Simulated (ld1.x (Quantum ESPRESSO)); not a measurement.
**neptunium (Np): excitation energies, all-electron against RRKJ**

Np (Z = 93), norm-conserving RRKJ (Kleinman–Bylander form), made with ld1.x (Quantum ESPRESSO) 7.5 (LDA (PZ), fully relativistic). Core [Xe] 4f14 5d10, reference 5f4 6s2 6p6 6d0 7s0 7p0 (charge +3). Waves: 6p (bound): rc 2.70 bohr; 6d (bound, empty): rc 2.30 bohr; 5f (bound): rc 1.40 bohr; 6s (bound): rc 1.65 bohr. Local part: the s channel. Core correction: a·sin(br)/r model core, default radius (core density twice the valence density).

Open shells are filled in proportion to 2j + 1 (rel_dist='average').

Energies are relative to the spin-unpolarised reference configuration 5f4 6s2 6p6 6d0 7s0 7p0; without spin polarisation the order of configurations can differ from experiment. The frozen-core shift is the all-electron ΔE with the core orbitals held at their reference shape minus the fully relaxed ΔE.

```csv
valence configuration,charge,ΔE all-electron (eV),error AE − PS (meV),frozen-core shift (meV)
5f4 6s2 6p6 6d1 7s2 7p0,0,-38.164,+194,+0.3
5f4 6s2 6p6 6d1 7s1 7p0,+1,-31.111,+122,+0.4
5f4 6s2 6p6 6d1 7s0 7p0,+2,-18.556,-7.0,+0.3
5f4 6s2 6p6 6d2 7s0 7p0,+1,-29.416,-22,+0.9
5f3 6s2 6p6 6d2 7s1 7p0,+1,-27.633,-9.5,+57
```

(1) What are ΔE and the potential's error for 5f3 6s2 6p6 6d0 7s0 7p0?

(2) What are ΔE and the potential's error for 5f4 6s2 6p6 6d2 7s1 7p0?

An occupied level of the Bessel-basis test differs from the generator's by 0.81 Ry, so cutoffs and ghosts were not judged.

Results:

(1) ΔE = 34.153 eV all-electron; the error (AE − PS) is +20 meV.

(2) ΔE = -36.044 eV all-electron; the error (AE − PS) is +75 meV.

Run time: the run behind this took 4.6 s of wall time on one thread (processor not recorded).
